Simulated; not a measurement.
All-electron atom: Pm2+ in [Kr] 4d10 4f5 5s1.5 5p6 6s0.5 (fractional occupations, a model configuration).

Calculated with a radial shooting solver on a logarithmic mesh with Libxc functionals: non-relativistic Kohn-Sham, r2SCAN, spin-polarised, spherical densities, point nucleus; open shells are filled with parallel spins first (spin-orbit coupling, left out, can overturn this in heavy ions); meta-GGA in the generalised Kohn-Sham scheme; relativity is left out, which matters for an element this heavy.

Energy parts (eV):
| part | energy |
|---|---|
| total | -262782.48 |
| kinetic | 262701.29 |
| electron-nucleus | -622133.05 |
| Hartree | 102656.05 |
| exchange-correlation | -6006.77 |

Orbitals (lengths in bohr, moments of r in powers of bohr; <r^-3> diverges for s and p1/2; r(max) is where P^2 peaks; r(90%) holds 90 % of the orbital's charge):
orbital  occ.  eigenvalue (eV)  r(90%)  <r^-3>   r(max)
1s up       1        -42649.30  0.0442       -  0.01649
1s down     1        -42649.24  0.0442       -  0.01649
2s up       1        -6743.341   0.163       -  0.09049
2s down     1        -6743.331   0.163       -  0.09049
2p up       3        -6394.174   0.146    7674  0.07057
2p down     3        -6394.147   0.146    7674  0.07057
3s up       1        -1484.753   0.403       -   0.2532
3s down     1        -1482.360   0.402       -   0.2531
3p up       3        -1331.338   0.396    1538   0.2404
3p down     3        -1329.115   0.396    1541   0.2403
3d up       5        -1046.383   0.369   258.8   0.1933
3d down     5        -1044.730   0.368   259.5   0.1931
4s up       1        -308.6957   0.898       -   0.5821
4s down     1        -303.3669   0.897       -   0.5819
4p up       3        -249.5672   0.934   330.2   0.5901
4p down     3        -244.1725   0.934   329.8   0.5898
4d up       5        -145.3565    1.03   46.44   0.6036
4d down     5        -139.8462    1.03   46.39   0.6032
5s up       1         -55.0791    2.16       -    1.356
5s down   0.5         -51.9426    2.22       -    1.379
5p up       3         -38.9375    2.43   46.98    1.478
5p down     3         -36.4387    2.51   42.43    1.511
4f up       5         -22.5475    1.61   6.199   0.6224
4f down     0         -17.3668    1.73   5.954   0.6245
6s up     0.5         -14.0364    5.33       -    3.447

The highest occupied level is 6s up at -14.036 eV. The configuration is held as typed, so some empty levels lie below it. Virial ratio -V/T = 2.00031.

Time and hardware: the run behind this needed 0.16 s of wall time on one thread (processor not recorded).
